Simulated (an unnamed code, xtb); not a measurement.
One start relaxed at several levels (xtb for GFN2-xTB, else the unnamed code in def2-TZVP; the unnamed code runs unrestricted): C3H5Si, drawn as C1=C[SiH]C1.

```xyz
9

C     -0.0370     0.7603    -0.9426
C      0.9844     0.2486    -0.1500
C      0.1214    -0.7724     0.5375
Si    -1.3560    -0.3364    -0.2581
H     -0.0685     1.5507    -1.6843
H      2.0383     0.4894    -0.0630
H      0.4416    -1.8049     0.2828
H      0.0757    -0.5956     1.6327
H     -2.1998     0.4604     0.6451
```
Charge 0, spin multiplicity 2.

Bonds are judged by distance (1.2 times the sum of covalent radii, 1.32 for bridging hydrogen, 1.5 where pieces are held stiffly; atoms across a flat four-ring of two O, N, S or halogen bridges, and doubly bridged s-block atoms, are not joined).

The multiplicity alone is fixed; the levels may sit in different spatial states.

| level | first stationary point | lowering from it (kcal/mol) | final structure | point group | C–C bonds (Å) | C–Si bonds (Å) | C–H bonds (Å) | lowest mode (cm⁻¹) | rough cost (core-s, shared machine) |
|---|---|---|---|---|---|---|---|---|---|
| GFN2-xTB | minimum | 0.0 | same bonds | C1 | 1.338 to 1.503 | 1.881 to 1.937 | 1.078 to 1.090 | 263 | - |
| PBE0-D3(BJ) | minimum | 0.0 | same bonds | C1 | 1.346 to 1.514 | 1.849 to 1.909 | 1.082 to 1.093 | 220 | 300 |

GFN2-xTB: Another start of this set ends 0.61 kcal/mol lower at this level (bonds 2 C–C, 5 C–H, 1 C–Si; Cs).
GFN2-xTB: This xTB method has no spin polarisation; the multiplicity only sets the occupations.
PBE0-D3(BJ): At the end point <S²> = 0.76.
